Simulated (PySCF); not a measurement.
## Spin-orbit coupling and the fourth ionisation energy along the 6p block

Two-component X2C-1e calculated with PySCF 2.14: MP2 on generalised Hartree-Fock spinors (GMP2), with spin-orbit coupling off and on (screened by Boettger's factors); no Breit or QED terms. Values in eV; the references (NIST) lie between the lowest levels. Elements whose determinants are no pure J levels are left out.

| element | configurations | spin-free | with spin-orbit | shift | reference |
| --- | --- | --- | --- | --- | --- |
| Tl (x2c-QZVPPall-2c, [Kr] 4d10 4f14 frozen) | [Xe] 4f14 5d10 → [Xe] 4f14 5d9 | 51.481 | 50.490 | -0.991 | 51.14 ± 0.04 |
| Pb (x2c-QZVPPall-2c, [Kr] 4d10 4f14 frozen) | [Xe] 4f14 5d10 6s1 → [Xe] 4f14 5d10 | 42.332 | 42.357 | 0.026 | 42.333 |
| Bi (x2c-QZVPPall-2c, [Kr] 4d10 4f14 frozen) | [Xe] 4f14 5d10 6s2 → [Xe] 4f14 5d10 6s1 | 44.866 | 44.898 | 0.032 | 45.37 ± 0.06 |
| Po (x2c-QZVPPall-2c, [Kr] 4d10 4f14 frozen) | [Xe] 4f14 5d10 6s2 6p1 → [Xe] 4f14 5d10 6s2 | 34.753 | 37.280 | 2.527 | 36 ± 1.7 (t) |
| Rn (x2c-QZVPPall-2c, [Kr] 4d10 4f14 frozen) | [Xe] 4f14 5d10 6s2 6p3 → [Xe] 4f14 5d10 6s2 6p2 | 40.926 | 38.142 | -2.784 | 36.9 ± 1.7 (t) |

The largest shift is at Rn, -2.784 eV, where spin-orbit coupling lowers the species with fewer electrons by more than the one with more (starting occupations 6p1/2^2 6p3/2^1 and 6p1/2^2).

What remains against the references is mostly the basis and correlation beyond MP2. References marked (s) are semi-empirical, (t) theoretical.
